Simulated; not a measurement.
The zirconium ion Zr4+, configuration [Ar] 3d9 4s2 4p6 4d1 (not the ground configuration). All-electron calculation, scalar-relativistic Kohn-Sham, PBE, spin-polarised, spherical densities, finite nucleus; open shells are filled with parallel spins first (spin-orbit coupling, left out, can overturn this in heavy ions); Fermi nuclear charge, rms radius 4.2694 fm. Program: a radial shooting solver on a logarithmic mesh with Libxc functionals.

Normalised radial functions P(r) = r R(r), r in bohr:

r          3d up  3d down    5s up
0.001905  0.0000   0.0000   0.0259
0.002521  0.0000   0.0000   0.0329
0.003336  0.0001   0.0001   0.0416
0.004413  0.0001   0.0001   0.0519
0.005839  0.0003   0.0003   0.0637
0.007726  0.0006   0.0006   0.0765
0.01014   0.0014   0.0014   0.0888
0.01342   0.0030   0.0030   0.0990
0.01775   0.0064   0.0064   0.1034
0.02349   0.0137   0.0137   0.0968
0.03108   0.0286   0.0285   0.0736
0.04113   0.0580   0.0579   0.0291
0.05441   0.1136   0.1134  -0.0361
0.07142   0.2090   0.2086  -0.1079
0.0945    0.3698   0.3692  -0.1637
0.125     0.6090   0.6078  -0.1617
0.1654    0.9174   0.9155  -0.0714
0.2189    1.2403   1.2374   0.0913
0.2896    1.4731   1.4700   0.2378
0.3832    1.4983   1.4965   0.2397
0.503     1.2786   1.2791   0.0444
0.6656    0.8781   0.8807  -0.2561
0.8806    0.4665   0.4696  -0.4162
1.165     0.1811   0.1831  -0.2382
1.542     0.0470   0.0477   0.2217
2.04      0.0073   0.0074   0.6414
2.699     0.0006   0.0006   0.7216
3.543     0.0000   0.0000   0.4797
4.687     0.0000   0.0000   0.1803
6.202     0.0000   0.0000   0.0350
8.206     0.0000   0.0000   0.0030

3d up: eigenvalue -239.50 eV, 0 radial nodes, <r> = 0.442 bohr, 90 % of the charge inside 0.707 bohr. 3d down: eigenvalue -237.22 eV, 0 radial nodes, <r> = 0.443 bohr, 90 % of the charge inside 0.709 bohr. 5s up (empty): eigenvalue -34.960 eV, 4 radial nodes at r = 0.0470, 0.189, 0.525, 1.36 bohr, <r> = 2.64 bohr, 90 % of the charge inside 3.73 bohr.

The calculation behind this took 0.18 s of wall time on one thread (processor not recorded).
